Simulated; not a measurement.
`CO[SiH](Br)O[SiH3]` + `OC(O)(O)O` → `OC(O)(O)O[SiH3]` + `CO[SiH](O)Br`  (ligand exchange at the Si–O bond)

Gas-phase electronic energies from the program, PBE0-D4/def2-TZVP geometries. CCSD(T)/CBS adds triple-zeta CCSD(T) − MP2 to the extrapolated MP2 energy (def2 sets, frozen cores). For Br outer-core shells are correlated without core-valence functions, which leaves a few kJ/mol of doubt a bond. Scalar relativity is left out up to krypton. One conformer a species, not always the lowest.

| species | CCSD(T)/CBS(def2) energy (Eh) |
| --- | --- |
| `CO[SiH](Br)O[SiH3]` | -3344.26761 |
| `OC(O)(O)O` | -341.17019 |
| `OC(O)(O)O[SiH3]` | -631.48086 |
| `CO[SiH](O)Br` | -3053.94794 |

**Question.** Work out ΔE.

**Answer.** ΔE = (-631.48086) + (-3053.94794) − (-3344.26761) − (-341.17019) = 0.00900 Eh = +23.6 kJ/mol.

Largest T1 diagnostic among the species: 0.012.

In def2-TZVPP, CCSD(T) changes the Hartree–Fock value by −6.8 kJ/mol (the triples alone add −1.4 kJ/mol) and MP2 changes it by −7.3 kJ/mol.

Wall time of a run on species here: PBE0-D4/def2-TZVP vibrational analysis, 2.4 min. It ran on 2 threads of Arm Neoverse V1. Shared host; development build.
